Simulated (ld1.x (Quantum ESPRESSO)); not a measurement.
**Ba (Z = 56): ultrasoft pseudisation with PBE, fully relativistic reference atom.**

Input for ld1.x (Quantum ESPRESSO) 7.5:

```
&input
   title='Ba', zed=56., rel=2, dft='PBE', iswitch=3,
   config='[Xe] 5d0.5 6s1.5 6p0', rel_dist='average',
   nld=5, rlderiv=5.05, eminld=-2.0, emaxld=5.0, deld=0.02
 /
 &inputp
   pseudotype=3, tm=.true., lloc=-1, rcloc=4.30,
   nlcc=.true., new_core_ps=.true., rcore=3.80,
   which_augfun='PSQ', rmatch_augfun_nc=.true.,
   file_pseudopw='Ba.UPF', file_wfcaegen='ae.wfc', file_wfcncgen='nc.wfc', file_beta='beta', file_chi='chi', file_wfcusgen='us.wfc'
 /
6
6S  1  0   1.50   0.00  3.85  4.40  0.0
6S  1  0   0.00   0.85  3.85  4.40  0.0
6P  2  1   0.00   0.00  3.45  4.55  0.0
6P  2  1   0.00   0.85  3.45  4.55  0.0
5D  3  2   0.50   0.00  3.70  4.65  0.0
5D  3  2   0.00   2.75  3.70  4.65  0.0
 &test
   configts(1)='5d0.5 6s1.5 6p0'
 /
```

Command:

```bash
ld1.x < Ba.in > Ba.out
```

The program printed (shortened: banner, matrices, multipoles, cross overlaps and the repeated all-electron block are left out):

```
[... start of the log left out ...]
      Wfc-us  6S rcutus= 4.369  Estimated cut-off energy=     4.71 Ry
      Wfc-us  6P rcutus= 4.594  Estimated cut-off energy=     3.41 Ry
      Wfc-us  6P rcutus= 4.594  Estimated cut-off energy=     8.05 Ry
      Wfc-us  6P rcutus= 4.594  Estimated cut-off energy=     5.44 Ry
      Wfc-us  6P rcutus= 4.594  Estimated cut-off energy=     5.18 Ry
      Wfc-us  5D rcutus= 4.594  Estimated cut-off energy=     5.48 Ry
      Wfc-us  5D rcutus= 4.594  Estimated cut-off energy=     5.47 Ry
      Wfc-us  5D rcutus= 4.594  Estimated cut-off energy=     9.47 Ry
      Wfc-us  5D rcutus= 4.594  Estimated cut-off energy=     9.41 Ry

      Problem with multipole  7  2:  7  2 l3=  4      0.0000174
      Problem with multipole  7  2:  8  2 l3=  4      0.0000172
      Problem with multipole  8  2:  8  2 l3=  4      0.0000170
      Problem with multipole  9  2:  9  2 l3=  4      0.0000157
      Problem with multipole  9  2: 10  2 l3=  4      0.0000151
      Problem with multipole 10  2: 10  2 l3=  4      0.0000146

     Q pseudized with Bessel functions
     Expected ecutrho=      35.9487 due to l1=  1   l2=  2

       Warning: n=1, l=0 expected 0 nodes, found 1
       Setting wfc to zero for this iteration
       (This warning will only be printed once per wavefunction)

       Zero norm: self consistency problem; state:  3 (l=  0, j=0.5)

     ------------------- End of pseudopotential generation -------------------

     Computing logarithmic derivative in   5.04510

 %%%%%%%%%%%%%%%%%%%%%%%%%%%%%%%%%%%%%%%%%%%%%%%%%%%%%%%%%%%%%%%%%%%%%%%%%%%%%%
     Error in routine chargeps (1):
     negative rho
 %%%%%%%%%%%%%%%%%%%%%%%%%%%%%%%%%%%%%%%%%%%%%%%%%%%%%%%%%%%%%%%%%%%%%%%%%%%%%%

     stopping ...
```

The run stopped because the pseudo-density turned negative during the self-consistent test, most likely because a state had been found with a wrong node count and its wave set to zero before.

The run took about 0.7 s on one core of a shared server CPU.
